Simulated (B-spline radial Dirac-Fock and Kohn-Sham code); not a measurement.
Model: multi-electron Dirac-Fock with separately optimised hole states, Breit and Lamb-shift corrections added in first order. Program: a radial finite-basis atomic code. Correlation energy is missing from these numbers.

**Question.** An atom or ion in its tabulated ground configuration has these computed binding energies (the last is its least bound level). Which is it?

```
level  binding energy (eV)
    K              18097.7
   L1               2637.5
   L2               2407.8
   M1                530.9
   M4                279.1
   N1                140.7
 N2,3                113.9
```

**Answer.** Zr⁶⁺: Z = 40 with 34 electrons, [Ar] 3d10 4s2 4p4. The hydrogen-like estimate √(E/Ry) = 36.5 for the K level lies 3.5 below Z; the outermost level, at 113.9 eV, fixes the charge.

**Question.** An atom or ion in its tabulated ground configuration has these computed binding energies (the last is its least bound level). Which is it?

```
level  binding energy (eV)
   L2              43445.3
   L3              34920.4
   M1              17977.7
```

**Answer.** Bh⁹⁶⁺: Z = 107 with 11 electrons, [Ne] 3s1.

**Question.** An atom or ion in its tabulated ground configuration has these computed binding energies (the last is its least bound level). Which is it?

```csv
level,binding energy (eV)
K,44042.9
L1,8828.7
L2,8445.9
M1,3213.1
M2,3055.4
M3,2942.2
"M4,5",2714.5
```

**Answer.** Pr³⁸⁺: Z = 59 with 21 electrons, [Ar] 3d3. The hydrogen-like estimate √(E/Ry) = 56.9 for the K level lies 2.1 below Z (screening lowers it, relativity raises it); the outermost level, at 2714.5 eV, fixes the charge.

**Question.** Identify the element and charge state from the binding energies below (tabulated ground configuration; the least bound level is included).

| level | binding energy (eV) |
| --- | --- |
| 2s | 15457.9 |
| 2p1/2 | 14818.8 |
| 3s | 4166.3 |
| 3p3/2 | 3449.3 |
| 3d5/2 | 2894.2 |
| 4d5/2 | 926.6 |
| 4f | 665.5 |

**Answer.** Hg²²⁺: Z = 80 with 58 electrons, [Kr] 4d10 4f12.
